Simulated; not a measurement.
Problem. Charge is removed step by step from the 3p (averaged over the sub-levels emptied) level of Ar+, starting from [Ne] 3s2 3p5. Level of theory: Dirac Kohn-Sham, PBEsol, spin-unpolarised, spherical densities, point nucleus; open shells are shared between the two j in proportion to 2j + 1 (a radial shooting solver on a logarithmic mesh with Libxc functionals). At the starting occupation the eigenvalue is -22.067 eV. Estimate the energy to remove one whole electron from this level, the eigenvalue at the end, and how far E(n) bends from a straight line.

Solution. Delta-SCF 28.604 eV; final eigenvalue -35.361 eV; the deviation from the straight line is -1.662 eV at 0.5 electron removed, the largest on the grid computed. Slater's transition state (half an electron removed) gives 28.550 eV. Integrating minus the eigenvalue over the occupation (Janak's theorem) gives 28.604 eV. The mean slope of the eigenvalue, de/dn, is 13.3 eV per electron. Ionisation energy of Ar+ in the NIST Atomic Spectra Database: 27.630 eV (measured).

Beside tabulated values, note that spin-unpolarised runs miss the spin-polarisation part of the exchange energy of open shells.

Cost: 11 timed runs behind this took 0.07 to 0.08 s of wall time each (median 0.07 s), on one thread (processor not recorded).
